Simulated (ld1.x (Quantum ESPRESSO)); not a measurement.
Configuration tests for silver (TM)

Ag, norm-conserving Troullier–Martins (Kleinman–Bylander form), made with ld1.x (Quantum ESPRESSO) 7.5 (LDA (PZ), scalar-relativistic). Core [Ar] 3d10, reference 4s2 4p6 4d10 5s1 5p0. Waves: 4s (bound): rc 1.55 bohr; 4p (bound): rc 1.35 bohr; 4d (bound): rc 1.80 bohr. Local part: the d channel. Core correction: a·sin(br)/r model core inside 1.15 bohr.

Occupied shells without a wave of their own: 5s. They enter only through the test configuration that unscreens the potential, and ld1.x also counts them in the model core charge.

Energies are relative to the spin-unpolarised reference configuration 4s2 4p6 4d10 5s1 5p0; without spin polarisation the order of configurations can differ from experiment. Spin-polarised rows fill each open shell by Hund’s rule, majority spin first.

ld1.x takes every shell without a wave as core, so the model core holds the 5s electrons as well and exchange and correlation see them twice. This cancels in the reference configuration, but the file is broken for other ones, and its errors say nothing about a proper core correction.

| valence configuration | charge | ΔE all-electron (eV) | error AE − PS (meV) |
| --- | --- | --- | --- |
| 4s2 4p6 4d10 5s0 5p0 | +1 | 8.102 | -1424 |
| 4s2 4p6 4d9 5s0 5p0 | +2 | 30.485 | -2297 |
| 4s2 4p6 4d8 5s0 5p0 | +3 | 66.919 | -3314 |
| 4s2 4p6 4d10 5s0 5p1 | 0 | 4.021 | -1143 |
| 4s1 4p6 4d10 5s1 5p0 | +1 | 102.088 | -238 |
| 4s2 4p6 4d9 5s1 5p0 | +1 | 13.379 | -45 |
| 4s2 4p5 4d10 5s1 5p0 | +1 | 65.351 | -67 |
| 4s2 4p6 4d10 5s1 5p0 (spin-polarised) | 0 | -0.149 | -19 |
| 4s2 4p6 4d9 5s0 5p0 (spin-polarised) | +2 | 30.325 | -2283 |

Levels in the configuration 4s2 4p6 4d9 5s0 5p0 (spin-polarised):

```json
{"level": "4s up", "all-electron (eV)": "-117.974", "pseudo (eV)": "-119.189"}
{"level": "4p up", "all-electron (eV)": "-81.434", "pseudo (eV)": "-82.569"}
{"level": "4d up", "all-electron (eV)": "-29.455", "pseudo (eV)": "-30.433"}
{"level": "4s down", "all-electron (eV)": "-117.291", "pseudo (eV)": "-118.454"}
{"level": "4p down", "all-electron (eV)": "-80.741", "pseudo (eV)": "-81.790"}
{"level": "4d down", "all-electron (eV)": "-28.813", "pseudo (eV)": "-29.736"}
```

These tests converged, but a pseudo level misses the all-electron one widely, so the file describes the atom poorly there or has found another state: 4s2 4p6 4d9 5s0 5p0: empty 5s by 2.9 eV; 4s2 4p6 4d8 5s0 5p0: empty 5s by 4.1 eV.

The potential misses its own reference levels by up to 1.0 eV.

Timing: the run behind this took 3.8 s of wall time on one thread (processor not recorded).
